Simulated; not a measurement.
Values are calculated unless marked as measured or tabulated.
Species: the calcium ion Ca3+. Configuration: [Ne] 3s1.75 3p5 4p0.25 (fractional occupations, a model configuration).

Level of theory: non-relativistic Kohn-Sham, r2SCAN, spin-polarised, spherical densities, point nucleus; open shells are filled with parallel spins first; meta-GGA in the generalised Kohn-Sham scheme (a radial shooting solver on a logarithmic mesh with Libxc functionals).

Energy parts (eV):
| part | energy |
|---|---|
| total | -18352.031 |
| kinetic | 18335.656 |
| electron-nucleus | -42831.243 |
| Hartree | 7093.480 |
| exchange-correlation | -949.924 |

Orbitals (lengths in bohr, moments of r in powers of bohr; <r^-3> diverges for s and p1/2):
| orbital | occ. | eigenvalue (eV) | <r^-3> |
|---|---|---|---|
| 1s up | 1 | -3985.890 | - |
| 1s down | 1 | -3985.311 | - |
| 2s up | 1 | -456.0468 | - |
| 2s down | 1 | -455.7716 | - |
| 2p up | 3 | -377.8126 | 184.0 |
| 2p down | 3 | -377.2379 | 183.7 |
| 3s up | 1 | -83.8198 | - |
| 3s down | 0.75 | -81.2793 | - |
| 3p up | 3 | -63.5400 | 21.47 |
| 3p down | 2 | -61.1168 | 21.13 |
| 4p up | 0.25 | -19.6848 | 3.199 |

The highest occupied level is 4p up at -19.685 eV. The spin density at the nucleus is 7.361 e/bohr^3 (1s -0.244, 2s 0.376, 3s 7.228), a Fermi contact field of 386 T. Spin moment in Bohr magnetons: 1.5. Summed over all electrons, <r^2> = 15.04 bohr^2, which gives a Langevin (diamagnetic) susceptibility term of -11.9 x 10^-6 cm^3/mol. Virial ratio -V/T = 2.00089. The density falls to 0.001 e/bohr^3 at r = 3.17 bohr. The electron density at the nucleus is 5317 e/bohr^3.

Timing: the calculation behind this needed 0.07 s on one thread (processor not recorded).
